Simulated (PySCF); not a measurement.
Compound: C4H5Cl3NO (doublet state).
Geometry (GFN2-xTB, Å), atoms numbered from 1 in this order:
```xyz
14
C4H5Cl3NO angstrom
C     -2.6487    0.4183    0.6921
N     -1.5544   -0.1708    0.1556
C     -0.2823    0.3386    0.2487
O     -0.0273    1.3731    0.8275
C      0.7411   -0.5577   -0.4604
C      2.1539   -0.0126   -0.3684
Cl     3.2604   -1.1261   -1.2226
Cl     2.6813    0.1051    1.3191
Cl     2.2721    1.5804   -1.1357
H     -3.6044   -0.0453    0.5731
H     -2.5112    1.3383    1.2212
H     -1.6864   -1.0405   -0.3443
H      0.7284   -1.5543   -0.0100
H      0.4768   -0.6471   -1.5179
```

The hyperfine couplings belong to this conformer and change with its torsions.

Identity: `[CH2]NC(=O)CC(Cl)(Cl)Cl` [radical].

Computed, not measured: UKS B3LYP, pcH-1 on C Cl H N O, non-relativistic, mean-field spin-orbit, GIAO (PySCF). Geometry: GFN2-xTB, one conformer, isolated molecule. Couplings are sensitive to structure, and on GFN2-xTB geometries they can be far from those on DFT ones. The SCF solution wasn't tested for stability.

(1) Give the principal g shifts and their parts.

(2) At 94.259 GHz, how far is the centre of the isotropic spectrum from where a free electron (g = 2.002319) resonates?

(3) What are the electron Larmor frequencies g μB B/h along the three axes at 1200 mT?

(4) What effective moment and Curie constant follow for a powder?

(5) In a frozen sample, at which fields do the three g values resonate at 9.5, 34, 94 and 263 GHz (hyperfine left aside), and which band first spreads them over more than twice a line width of 0.5 mT?

## Answers

(1) 
```json
{"Δg (ppm)": "relativistic mass correction", "1": "-171", "2": "-171", "3": "-171"}
{"Δg (ppm)": "gauge correction", "1": "1", "2": "42", "3": "31"}
{"Δg (ppm)": "orbital Zeeman/spin–orbit", "1": "-108", "2": "943", "3": "1417"}
{"Δg (ppm)": "total", "1": "-278", "2": "813", "3": "1277"}
```

So g = 2.00204, 2.00313, 2.00360 and g_iso = 2.00292; the tensor is rhombic: the two nearest values differ by 30 % of g3 − g1. Axes: g3 points within 7° of the C1–H10 bond.

(2) B = hν/(g μB) with μB/h = 13.99624 MHz/mT gives 3363.40 mT for the free electron and 3362.38 mT at g_iso, 1.01 mT lower.

(3) 33.6253, 33.6436, 33.6514 GHz for g1, g2 and g3, a range of 26.1 MHz.

(4) With the mean of g² = 4.0117 and S(S+1) = 0.75: μ_eff = √(⟨g²⟩S(S+1)) = 1.735 μB and χT = 0.12505·⟨g²⟩·S(S+1) = 0.376 cm³ K/mol (cgs; spin-Hamiltonian part alone).

(5) 
| band | GHz | B(g3) mT | B(g2) mT | B(g1) mT | spread mT |
| --- | --- | --- | --- | --- | --- |
| X | 9.5 | 338.77 | 338.85 | 339.03 | 0.26 |
| Q | 34.0 | 1212.43 | 1212.71 | 1213.37 | 0.94 |
| W | 94.0 | 3352.02 | 3352.79 | 3354.62 | 2.60 |
| J | 263.0 | 9378.51 | 9380.68 | 9385.80 | 7.29 |

The spread grows in proportion to the frequency. W band is the first where it exceeds 1.0 mT.

Largest spin populations (Mulliken): C1 (+0.89), O4 (+0.11) and C3 (+0.07). C1 is the only atom above +0.15. The angles at C1 add up to 360.0°, so it is planar; its axial dipolar tensor and the negative couplings of its protons fit spin in a p orbital normal to that plane.

The HOMO–LUMO gaps are 4.27 eV among the α and 5.67 eV among the β orbitals.

Cost: the PySCF run behind this (14 atoms in its input) took 2.2 min of wall time on one thread of Arm Neoverse V2, with a peak memory of 1.2 GiB. The host was shared, so the time is rough.
